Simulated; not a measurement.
Coupled-cluster diagnostics for Ge(NMeEt)H3 (C₃H₁₁GeN).

Geometry of the singlet (PBE0-D4/def2-SVP):

Cartesian coordinates in Å:
```
C -1.492 -0.183 0.773
C 0.727 0.791 0.455
C 0.530 1.642 -0.796
Ge 0.442 -1.921 -0.343
N -0.086 -0.402 0.544
H -1.637 0.474 1.650
H -2.034 0.283 -0.077
H -1.997 -1.137 0.997
H 0.527 1.412 1.351
H 1.789 0.497 0.529
H 1.188 2.525 -0.779
H 0.762 1.067 -1.708
H -0.507 2.003 -0.884
H 0.118 -1.920 -1.861
H -0.298 -3.104 0.310
H 1.968 -2.029 -0.162
```

Correlated methods freeze 13 core orbitals; core or outer-core shells of Ge are correlated, in sets that lack core-valence functions. Another isomer (singlet) lies 0.88 eV lower at PBE0-D4/def2-TZVP; other spin states weren't run for this one.

(1) Estimate the CCSD(T) correlation energy, the shares of MP2 and (T), T1 and the reference's ⟨S²⟩ for: charge 0, singlet, own geometry in def2-SVP; and the rough time on 4 threads of Arm Neoverse V1 on a shared host.

Answers

(1) 
| state | basis | correlation (eV) | MP2 share (%) | (T) share (%) | T1 | ⟨S²⟩ (pure) | wall time |
| --- | --- | --- | --- | --- | --- | --- | --- |
| charge 0, singlet, own geometry | def2-SVP | -25.365 | 90.7 | 2.8 | 0.010 | 0.00 (0.00) | 31 s |
Customary marks for T1 are 0.02 (closed shells), 0.045 (open shells) and about 0.05 (3d metals). T1 stays under 0.02 throughout.
